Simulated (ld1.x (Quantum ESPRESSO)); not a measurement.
# PBE PAW dataset for Tm (Z = 69), fully relativistic all-electron reference.

ld1.x (Quantum ESPRESSO) 7.5 was run on this input:

```
&input
   title='Tm', zed=69., rel=2, dft='PBE', iswitch=3,
   config='[Xe] 4f13 5d0 6s1.5 6p0.5', rel_dist='average',
   nld=7, rlderiv=4.25, eminld=-4.0, emaxld=5.0, deld=0.02
 /
 &inputp
   pseudotype=3, lpaw=.true., tm=.true., lloc=-1, rcloc=3.70,
   nlcc=.true., new_core_ps=.true., rcore=0.75,
   which_augfun='BESSEL', rmatch_augfun=0.80,
   file_pseudopw='Tm.UPF', file_wfcaegen='ae.wfc', file_wfcncgen='nc.wfc', file_beta='beta', file_chi='chi', file_wfcusgen='us.wfc'
 /
8
6S  1  0   1.50   0.00  2.80  3.55  0.0
6S  1  0   0.00   0.60  2.80  3.55  0.0
5P  2  1   6.00   0.00  1.95  2.10  0.0
6P  3  1   0.50   0.00  1.95  2.10  0.0
5D  3  2   0.00   0.00  3.10  3.90  0.0
5D  3  2   0.00   0.70  3.10  3.90  0.0
4F  4  3  13.00   0.00  0.85  1.15  0.0
4F  4  3   0.00   0.15  0.85  1.15  0.0
 &test
   configts(1)='4f13 5p6 5d0 6s1.5 6p0.5'
 /
```

Command:

```bash
ld1.x < Tm.in > Tm.out
```

Output (shortened: banner, matrices, multipoles, cross overlaps and the repeated all-electron block are left out):

```
[... start of the log left out ...]
 state nlj           5           2   2.5000000000000000       not converged
 classical turning point too close to mesh           5           2           2
 classical turning point too close to mesh           5           2          -3
 classical turning point too close to mesh           6           1           1
 classical turning point too close to mesh           6           1          -2
 classical turning point too close to mesh           4           3           3
 classical turning point too close to mesh           4           3          -4
 classical turning point too close to mesh           5           2           2
 classical turning point too close to mesh           5           2          -3
     Computing logarithmic derivative in   4.25104

       Warning: n=1, l=0 expected 0 nodes, found 1
       Setting wfc to zero for this iteration
       (This warning will only be printed once per wavefunction)

       Zero norm: self consistency problem; state:  7 (l=  0, j=0.5)

       Warning: n=4, l=3 expected 0 nodes, found 1
       Setting wfc to zero for this iteration
       (This warning will only be printed once per wavefunction)

       Zero norm: self consistency problem; state:  1 (l=  3, j=2.5)
       Zero norm: self consistency problem; state:  2 (l=  3, j=3.5)

       Warning: n=2, l=1 expected 0 nodes, found 1
       Setting wfc to zero for this iteration
       (This warning will only be printed once per wavefunction)

       Zero norm: self consistency problem; state:  7 (l=  0, j=0.5)

 %%%%%%%%%%%%%%%%%%%%%%%%%%%%%%%%%%%%%%%%%%%%%%%%%%%%%%%%%%%%%%%%%%%%%%%%%%%%%%
     Error in routine new_paw_hamiltonian (1):
     negative rho
 %%%%%%%%%%%%%%%%%%%%%%%%%%%%%%%%%%%%%%%%%%%%%%%%%%%%%%%%%%%%%%%%%%%%%%%%%%%%%%

     stopping ...
```

The run stopped because the pseudo-density turned negative during the self-consistent test, most likely because a state had been found with a wrong node count and its wave set to zero before.

The run took about 1.6 s on one core of a shared server CPU.
